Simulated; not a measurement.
Mean bond length (Å) of eight compounds of closed-shell metals: PBE-D3(BJ) beside PBE0-D3(BJ), computed with an electronic-structure code for isolated molecules in the bases named; differences from unrounded values. The eight are the first of their class met in an unordered collection, after screening for sound electronic states; none was chosen by its value. Each level has its own optimised geometry.

```json
[
 {"molecule": "Al(OH)3(NH3) (AlH6NO3), SMILES N.[Al]([OH])([OH])[OH] (of its parts, which are bonded in the computed structure), neutral, multiplicity 1", "basis": "def2-SVP", "PBE0-D3(BJ)": "1.314", "PBE-D3(BJ)": "1.326", "difference": "0.013"},
 {"molecule": "Al(F)(OH)(SMe) (CH4AlFOS), SMILES [F][Al]([S]C)[OH]", "basis": "def2-SVP", "PBE0-D3(BJ)": "1.449", "PBE-D3(BJ)": "1.462", "difference": "0.013"},
 {"molecule": "C2H3AlClF, SMILES C=[CH][Al]([F])[Cl]", "basis": "def2-SVP", "PBE0-D3(BJ)": "1.472", "PBE-D3(BJ)": "1.483", "difference": "0.011"},
 {"molecule": "CH5GaO2, SMILES [CH3][Ga]([OH])[OH]", "basis": "def2-SVP", "PBE0-D3(BJ)": "1.343", "PBE-D3(BJ)": "1.356", "difference": "0.013"},
 {"molecule": "Al(H)3(OMe2) (C2H9AlO), SMILES COC.[AlH3] (of its parts, which are bonded in the computed structure), neutral, multiplicity 1", "basis": "def2-SVP", "PBE0-D3(BJ)": "1.355", "PBE-D3(BJ)": "1.366", "difference": "0.011"},
 {"molecule": "FGaH₆Si₂, SMILES [F][Ga]([SiH3])[SiH3]", "basis": "def2-SVP", "PBE0-D3(BJ)": "1.731", "PBE-D3(BJ)": "1.742", "difference": "0.011"},
 {"molecule": "CH₈AlNO₂Si, SMILES [OH][Al]([N]([SiH3])C)[OH]", "basis": "def2-SVP", "PBE0-D3(BJ)": "1.393", "PBE-D3(BJ)": "1.404", "difference": "0.012"},
 {"molecule": "C2H3AlF4O, SMILES C[O][Al]([F])[C](F)(F)F", "basis": "def2-SVP", "PBE0-D3(BJ)": "1.406", "PBE-D3(BJ)": "1.420", "difference": "0.014"}
]
```

PBE-D3(BJ) lies below PBE0-D3(BJ) in 0 and above it in 8 of the eight; the mean signed difference is 0.012 and the largest 0.014 Å.
